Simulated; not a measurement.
Q: The mean radii <r> (bohr) of the occupied orbitals of an atom or ion are listed with their occupations. Calculated with a radial shooting solver on a logarithmic mesh with Libxc functionals: scalar-relativistic Kohn-Sham, LDA (Slater exchange, VWN5 correlation), spin-polarised, spherical densities, finite nucleus; Fermi nuclear charge, rms radius of each element as measured or else 0.836 A^(1/3) + 0.57 fm.

orbital  occ.      <r>
1s down     1  0.01162
1s up       1  0.01162
2s up       1  0.04871
2s down     1  0.04871
2p up       3  0.04691
2p down     3  0.04690
3s up       1   0.1258
3s down     1   0.1257
3p up       3   0.1323
3p down     3   0.1322
3d up       5   0.1209
3d down     5   0.1208
4s up       1   0.2631
4s down     1   0.2633
4p up       3   0.2845
4p down     3   0.2848
4d up       5   0.2883
4d down     5   0.2888
4f up       7   0.2690
4f down     2   0.2696

Name the element and its charge. Open shells, if any, are filled with parallel spins first.

A: Z = 102, nobelium, charge +47: No47+ in [Kr] 4d10 4f9. The 1s radius gives Z: for a bare nucleus <r> = (2 gamma + 1)/(2Z) with gamma = sqrt(1 - (Z/c)^2), 0.01145 bohr for Z = 102, and screening makes it slightly larger (0.01162 here). The occupations add up to 55, and the charge is Z minus that.

Time and hardware: the calculation behind this took 0.2 s on one thread (processor not recorded).
